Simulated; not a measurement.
All-electron atom: the mendelevium ion Md44+ in [Kr] 4d10 4f11. Method: non-relativistic Kohn-Sham, TPSS, spin-polarised, spherical densities, point nucleus; open shells are filled with parallel spins first (spin-orbit coupling, left out, can overturn this in heavy ions); meta-GGA in the generalised Kohn-Sham scheme; relativity is left out, which matters for an element this heavy; computed with a radial shooting solver on a logarithmic mesh with Libxc functionals.

Unscreened Slater integrals over Kohn-Sham orbitals (cm^-1). They are taken over the spin-up orbitals.

integral    value
F0(4f,4f)  718420
F2(4f,4f)  383160
F4(4f,4f)  250700
F6(4f,4f)  183640
F0(4f,4d)  677870
F2(4f,4d)  337160
F4(4f,4d)  218320
G1(4f,4d)  341190
G3(4f,4d)  236360
G5(4f,4d)  173930
F0(4f,4p)  664170
F2(4f,4p)  329520
G2(4f,4p)  247330
G4(4f,4p)  184110
F0(4d,4d)  654580
F2(4d,4d)  335600
F4(4d,4d)  228280
F0(4d,4p)  642500
F2(4d,4p)  330360
G1(4d,4p)  401660
G3(4d,4p)  259490
F0(4p,4p)  633200
F2(4p,4p)  332160

Derived for the open shells (J is the average intra-shell exchange parameter used in DFT+U). 4f: F4/F2 = 0.654, F6/F2 = 0.479, J = (286 F2 + 195 F4 + 250 F6)/6435 = 31760 cm^-1.

Run time: the calculation behind this needed 0.17 s of wall time on one thread (processor not recorded).
